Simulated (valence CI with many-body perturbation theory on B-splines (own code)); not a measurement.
Values are calculated unless marked as measured or tabulated.
# Basis-set convergence for Cm LXXXIII

Level of theory: relativistic CI+MBPT: four valence electrons over a frozen Dirac-Fock core [Ne], a basis of 9 s, 9 p, 8 d, 6 f, 3 g, 1 h functions for each j, with the one-electron correlation potential Σ1 (screened to all orders), the two-electron term Σ2, the three-electron term Σ3, Breit, model QED; selected single and double excitations, second order for the rest, scaled by the run's own slope (own B-spline code, finite nucleus).

The last digits are not significant, and no measured levels were compared; by estimate large intervals hold to a few tenths of a per cent, small ones and those within an open d or f shell to about a per cent.

The reference run has the lowest level (3s^2 3p1/2^2) J=0 and an ionisation energy of 12744.0 eV. Its largest variational space holds 20000 state functions.

Levels are named by their leading jj configuration (3d3/2^4 stands for four electrons in 3d with j = 3/2), which in mixed levels can hold well under half, so a name can repeat and another be missing.

Changed runs:
A. basis 6 s, 6 p, 5 d, 3 f, 1 g
B. basis 5 s, 5 p, 4 d, 2 f

Excitation energies of the reference run in cm⁻¹, and shifts in cm⁻¹:

| Level | Reference | A | B |
| --- | --- | --- | --- |
| (3s^2 3p1/2 3p3/2) J=1 | 10352200 | -120 | -400 |
| (3s^2 3p1/2 3p3/2) J=2 | 10448000 | +22 | +49 |
| (3s 3p1/2^2 3p3/2) J=2 | 12482200 | -125 | -448 |
| (3s 3p1/2^2 3p3/2) J=1 | 12737700 | -38 | -133 |
| (3s^2 3p1/2 3d3/2) J=2 | 12822700 | +107 | +213 |
| (3s^2 3p1/2 3d3/2) J=1 | 13400500 | +358 | +1271 |
| (3s 3p1/2^2 3d3/2) J=1 | 15007200 | +18 | -51 |
| (3s 3p1/2^2 3d3/2) J=2 | 15095700 | +137 | +381 |
| (3s^2 3p1/2 3d5/2) J=2 | 15227800 | +163 | +454 |
| (3s^2 3p1/2 3d5/2) J=3 | 15255100 | +310 | +930 |
| (3s 3p1/2^2 3d5/2) J=3 | 17361500 | +148 | +279 |
| (3s 3p1/2^2 3d5/2) J=2 | 17525200 | +330 | +1017 |
| Ionisation energy (eV) | 12744.0 | -0.032 | -0.13 |

Cost: 3 timed runs behind this took 9 to 27 s of wall time each, on one thread of Arm Neoverse V2. The hosts were shared with other jobs, which can slow a run.
